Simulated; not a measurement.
Series InH2X: PBE0-D4/def2-TZVP single points on relaxed structures, gas phase. Core potentials for In, no spin–orbit coupling. Binding counts from free atoms in the multiplicity of their measured ground term, without zero-point energy. The structures are stationary points that may keep the symmetry of their start. Remarks come from the PBE and PBE0 runs and from stability tests at other levels; not every state was tested. HOMO above LUMO (over both spins in singlets and doublets, within one spin in higher multiplets; at PBE or PBE0), or a gap under 0.15 eV within one spin, warns that the state may not be the lowest or that an electron is smeared out.

```
             species  atoms    state            geometry  HOMO (eV)  LUMO (eV)  gap (eV)  vertical IE (eV)  vertical triplet (eV)  binding per atom (eV)  point group (within 0.1 Å)                                                                                                            remarks
InH2(vinyl) (C2H5In)      8  singlet    PBE-D4/def2-TZVP      -7.59      -1.78      5.80              9.58                   3.86                   3.36                          Cs                                                          gap within one spin near zero at PBE or PBE0 (+1 doublet)
  InH2(SMe) (CH5InS)      8  singlet  B3LYP-D4/def2-TZVP      -6.80      -1.59      5.22              8.81                   3.87                   3.02                           –                                                             gap within one spin near zero at PBE or PBE0 (triplet)
     InH2Et (C2H7In)     10  singlet     PBE-D4/def2-SVP      -7.04      -1.61      5.43              9.00                   3.85                   3.31                           –                                                             gap within one spin near zero at PBE or PBE0 (triplet)
 InH2(OEt) (C2H7InO)     11  singlet  r2SCAN-D4/def2-SVP      -7.16      -1.50      5.66              9.16                   4.37                   3.45                           –  gap within one spin near zero at PBE or PBE0 (+1 doublet), gap within one spin near zero at PBE or PBE0 (triplet)
InH2(NMe2) (C2H8InN)     12  singlet   B3LYP-D4/def2-SVP      -5.89      -1.25      4.64              7.64                   3.10                   3.38                         C2v                                                                                                                  –
  InH2(nPr) (C3H9In)     13  singlet    PBE0-D4/def2-SVP      -7.08      -1.59      5.49              8.96                   3.91                   3.54                           –                                                             gap within one spin near zero at PBE or PBE0 (triplet)
```

Estimate the rows for InH2(CH2SiH3) (CH7InSi) (singlet, B3LYP-D4/def2-SVP geometry); InH2(iPr) (C3H9In) (singlet, PBE0-D4/def2-SVP geometry).


```tsv
species	atoms	state	geometry	HOMO (eV)	LUMO (eV)	gap (eV)	vertical IE (eV)	vertical triplet (eV)	binding per atom (eV)	point group (within 0.1 Å)	remarks
InH2(CH2SiH3) (CH7InSi)	10	singlet	B3LYP-D4/def2-SVP	-7.56	-1.76	5.80	9.41	4.21	2.95	–	gap within one spin near zero at PBE or PBE0 (triplet), HOMO above LUMO (triplet)
InH2(iPr) (C3H9In)	13	singlet	PBE0-D4/def2-SVP	-6.74	-1.58	5.17	8.61	3.62	3.53	–	–
```

The gap (eV) runs from 4.64 (InH2(NMe2)) to 5.80 (InH2(vinyl)). The vertical IE (eV) runs from 7.64 (InH2(NMe2)) to 9.58 (InH2(vinyl)). The vertical triplet (eV) runs from 3.10 (InH2(NMe2)) to 4.37 (InH2(OEt)).

Wall times, where recorded: PBE0-D4/def2-TZVP single point (24 runs, 8 to 13 atoms), 1.4 to 13 s each on 2 to 4 threads; PBE-D4/def2-SVP relaxation (10 atoms), 6.5 s on 2 threads; PBE0-D4/def2-SVP relaxation (2 runs, 13 atoms), 8 to 9.5 s each on 4 threads; B3LYP-D4/def2-SVP relaxation (2 runs, 10 to 12 atoms), 9 to 13 s each on 4 threads; PBE-D4/def2-TZVP relaxation (8 atoms), 11 s on 4 threads; r2SCAN-D4/def2-SVP relaxation (11 atoms), 13 s on 4 threads; B3LYP-D4/def2-TZVP relaxation (8 atoms), 16 s on 4 threads. They ran on various Arm Neoverse processors. Launch command of the longest: `dft run in.yaml --threads 4 --pin off --events-out ev --progress --plain --max-ram 3916MiB`. Each time covers all that its run computed. The hosts were shared, so the times are rough. The program was a development build.
